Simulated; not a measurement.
Reaction (redistribution): `C#C[Si](C)(C)Cl` + `C[SiH2]BCl` → `C[Si](C)(Cl)Cl` + `C#CB[SiH2]C`

Program: an electronic-structure code. Geometries: PBE0-D4/def2-TZVP. ΔE: electronic, gas phase. CCSD(T)/CBS is the MP2 limit (def2-TZVPP, def2-QZVPP) plus CCSD(T) − MP2 in def2-TZVPP, frozen cores. DFT in def2-TZVPP. B3LYP here is the variant with VWN-RPA as its local correlation; programs differ in this. Each species was taken in one conformer, which may not be the lowest.

**Question.** Is it downhill or uphill in electronic energy at CCSD(T)/CBS, and by how much? (Estimate.)

**Answer.** Computed: Downhill: ΔE = -26.4 kJ/mol.

**Question.** What do these levels give: r2SCAN-D4, PBE0, B3LYP, SCS-MP2/def2-TZVPP, SCS-MP2/def2-QZVPP, MP2/CBS(def2)? (Estimate.)

**Answer.** The program gave: r2SCAN-D4 -36.2, PBE0 -33.5, B3LYP -33.7, SCS-MP2/def2-TZVPP -22.1, SCS-MP2/def2-QZVPP -24.3, MP2/CBS(def2) -27.2 kJ/mol.

Largest T1 diagnostic among the species: 0.014.

In def2-TZVPP, CCSD(T) changes the Hartree–Fock value by +8.5 kJ/mol (the triples alone add +0.8 kJ/mol) and MP2 changes it by +7.8 kJ/mol.

Wall-clock times of runs on species here: PBE0-D4/def2-TZVP vibrational analysis (2 runs), 98 s to 3.4 min each. They ran on 2 to 4 threads of Arm Neoverse V1 or Intel Xeon Platinum 8581C. Shared hosts; development build.
